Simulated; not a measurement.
C21H15N3⁻, that is 2,4,6-triphenyltriazine with one electron more. Total charge -1; doublet. Geometry r2SCAN-D4/def2-SVP; atoms count from 1.

```xyz
39

C     0.950   -5.387   -1.276
C     0.420   -5.041   -0.022
C     0.183   -3.705    0.298
C     0.470   -2.682   -0.627
C     0.221   -1.260   -0.295
N    -0.281   -0.994    0.900
C    -0.503    0.324    1.186
C    -1.053    0.676    2.479
C    -1.362   -0.319    3.446
C    -1.889    0.025    4.686
C    -2.133    1.370    5.020
C    -1.831    2.364    4.073
C    -1.304    2.031    2.830
N    -0.225    1.320    0.293
C     0.275    0.942   -0.873
C     0.585    2.005   -1.857
C     1.120    1.673   -3.118
C     1.414    2.671   -4.049
C     1.182    4.017   -3.744
C     0.649    4.356   -2.489
C     0.355    3.362   -1.558
N     0.530   -0.341   -1.250
C     1.002   -3.037   -1.883
C     1.238   -4.377   -2.201
H     1.136   -6.436   -1.527
H     0.192   -5.824    0.709
H    -0.229   -3.414    1.267
H    -1.172   -1.363    3.185
H    -2.117   -0.764    5.412
H    -2.548    1.636    5.997
H    -2.014    3.418    4.314
H    -1.069    2.803    2.092
H     1.292    0.616   -3.335
H     1.829    2.398   -5.026
H     1.413    4.799   -4.475
H     0.464    5.406   -2.239
H    -0.060    3.602   -0.576
H     1.218   -2.232   -2.589
H     1.651   -4.637   -3.181
```

Single mean-field runs in def2-TZVP are fitted with def2-universal-jkfit. The highest occupied level of the relaxed charge -1 doublet lies above zero (up to 0.11 eV). By energy differences its removal costs 0.95 eV (each at its own geometry, to the charge 0 singlet, at PBE0-D4/def2-TZVP); self-interaction error and the lack of diffuse functions both raise the level.

Question: Estimate the Mulliken populations of the heavy atoms from the PBE0/def2-TZVP orbitals of the program.

Answer: 
| atom | charge (e) | spin (α − β) |
| --- | --- | --- |
| C1 | -0.13 | 0.04 |
| C2 | -0.10 | 0.00 |
| C3 | -0.23 | 0.01 |
| C4 | 0.08 | -0.01 |
| C5 | 0.22 | 0.05 |
| N6 | -0.28 | -0.01 |
| C7 | 0.20 | 0.29 |
| C8 | 0.09 | -0.05 |
| C9 | -0.27 | 0.15 |
| C10 | -0.09 | -0.08 |
| C11 | -0.17 | 0.20 |
| C12 | -0.09 | -0.08 |
| C13 | -0.27 | 0.15 |
| N14 | -0.28 | -0.01 |
| C15 | 0.22 | 0.05 |
| C16 | 0.08 | -0.01 |
| C17 | -0.24 | 0.05 |
| C18 | -0.10 | -0.02 |
| C19 | -0.13 | 0.04 |
| C20 | -0.10 | 0.00 |
| C21 | -0.23 | 0.01 |
| N22 | -0.36 | 0.24 |
| C23 | -0.24 | 0.05 |
| C24 | -0.10 | -0.02 |
Mulliken values and Mayer orders depend strongly on the basis.

Question: Where does the spin sit?

Answer: Summed by element: C 0.81, N 0.23, H -0.04, of 1 unpaired in all. Largest on single atoms: C7 0.29, N22 0.24, C11 0.20.

Question: And the Mayer bond orders between bonded heavy atoms (over 0.3)?

Answer: C1–C2 1.36 (1.40 Å); C1–C24 1.40 (1.40 Å); C2–C3 1.45 (1.39 Å); C3–C4 1.39 (1.41 Å); C4–C5 0.95 (1.48 Å); C4–C23 1.39 (1.41 Å); C5–N6 1.60 (1.32 Å); C5–N22 1.38 (1.36 Å); N6–C7 1.32 (1.37 Å); C7–C8 1.08 (1.45 Å); C7–N14 1.32 (1.37 Å); C8–C9 1.31 (1.42 Å); C8–C13 1.31 (1.42 Å); C9–C10 1.49 (1.39 Å); C10–C11 1.35 (1.41 Å); C11–C12 1.35 (1.41 Å); C12–C13 1.49 (1.39 Å); N14–C15 1.60 (1.32 Å); C15–C16 0.95 (1.48 Å); C15–N22 1.39 (1.36 Å); C16–C17 1.39 (1.41 Å); C16–C21 1.39 (1.41 Å); C17–C18 1.43 (1.40 Å); C18–C19 1.40 (1.40 Å); C19–C20 1.36 (1.40 Å); C20–C21 1.45 (1.39 Å); C23–C24 1.43 (1.40 Å).
